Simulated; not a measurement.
Intended: C₃H₉In (SMILES [CH3][In]([CH3])[CH3]), singlet, geometry from GFN2-xTB (such geometries of metal compounds can be far from the true shape) (core potentials on In), B3LYP/def2-SV(P) run with an electronic-structure code.

The program was given this input:
Input:
```yaml
crystal:
  periodic: [false, false, false]
  atoms:
    - {symbol: In, position_ang: [-0.00027071, 0.00058834, -0.00069908]}
    - {symbol: C, position_ang: [-1.54741402, -1.60362658, -0.25516667]}
    - {symbol: H, position_ang: [-1.47645898, -2.03150186, -1.25510468]}
    - {symbol: H, position_ang: [-2.54532539, -1.18425536, -0.13021367]}
    - {symbol: H, position_ang: [-1.39904443, -2.39480853, 0.47847392]}
    - {symbol: C, position_ang: [-0.16211960, 1.91699700, -1.15548571]}
    - {symbol: H, position_ang: [0.80256149, 2.17280153, -1.59247574]}
    - {symbol: H, position_ang: [-0.46352417, 2.72452625, -0.48838330]}
    - {symbol: H, position_ang: [-0.90066120, 1.82322629, -1.95032013]}
    - {symbol: C, position_ang: [1.71103614, -0.31596421, 1.41393740]}
    - {symbol: H, position_ang: [2.33646867, 0.57422770, 1.46297261]}
    - {symbol: H, position_ang: [2.31750483, -1.15712290, 1.07865522]}
    - {symbol: H, position_ang: [1.33272866, -0.54035921, 2.41094086]}
basis:
  gaussian:
    orbitals: def2-SV_P_.json
hamiltonian:
  xc: b3lyp
accuracy: tight
```
The basis file holds def2-SV(P) in the JSON format of the Basis Set Exchange.

What the program printed (banner, timings and long lists left out):

```
Error: YAML parse error: error: line 22 column 1: unknown variant `tight`, expected one of low, medium, high
  --> <input>:22:1
   |
20 | hamiltonian:
21 |   xc: b3lyp
22 | accuracy: tight
   | ^ unknown variant `tight`, expected one of low, medium, high
```

**Question.** Why isn't this the intended calculation, and what should change?

**Answer.** accuracy has a value that isn't offered. The program stops before any SCF cycle: `Error: YAML parse error: error: line 22 column 1: unknown variant 'tight', expected one of low, medium, high`. Mend: low, medium or high.
```diff
   xc: b3lyp
-accuracy: tight
```
The mended run converges to -309.79979 Eh.
